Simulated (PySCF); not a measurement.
Species: dimethyl oxalate, C4H6O4.
SMILES: `COC(=O)C(=O)OC`

Torsions of this conformer, `[CH3:1][O:2][C:3](=[O:4])[C:5](=[O:6])[O:7][CH3:8]`: C1–O2–C3–O4 0°, O2–C3–C5–O6 1°, C3–C5–O7–C8 180°.

The closed-shell ground state was solved at several levels (PySCF, density fitting, gas phase, non-relativistic). One conformer (not necessarily the lowest) at the PBE0-D3(BJ)/def2-SVP geometry, without solvent, vibrations or thermal averaging.

```tsv
level	basis functions	HOMO (eV)	LUMO (eV)	gap (eV)	dipole (D)
B3LYP/pcJ-1	276	-7.65	-1.85	5.80	0.05
PBE0/pcSseg-1	166	-7.93	-1.62	6.31	0.05
CAM-B3LYP/def2-SVPD	220	-9.57	-0.63	8.94	0.05
```

(1) What might KT3/pcSseg-1 (166 basis functions) give for the same quantities?

(2) Over all these levels, which gives the widest orbital gap and which the narrowest?

(3) How far do the dipole and the HOMO energy spread over the levels?

Answers

(1) HOMO -6.35 eV, LUMO -2.53 eV, gap 3.82 eV, dipole 0.04 D.

(2) CAM-B3LYP/def2-SVPD (range-separated hybrid) has the widest, 8.94 eV, and KT3/pcSseg-1 (GGA) the narrowest, 3.82 eV. Functional and basis both differ between the two, so the spread mixes both effects.

(3) The dipole runs from 0.04 to 0.05 D (mean 0.05 D) and the HOMO from -9.57 to -6.35 eV.

Wall-clock times with 14 atoms in the input: PBE0/pcSseg-1 NMR shielding, 21 s; KT3/pcSseg-1 NMR shielding, 28 s; B3LYP/pcJ-1 indirect spin-spin coupling, 48 s; TDDFT CAM-B3LYP/def2-SVPD, 2.9 min. They ran on one thread of Intel Xeon Platinum 8488C. Each time covers all that its run computed. The hosts were shared with other jobs.
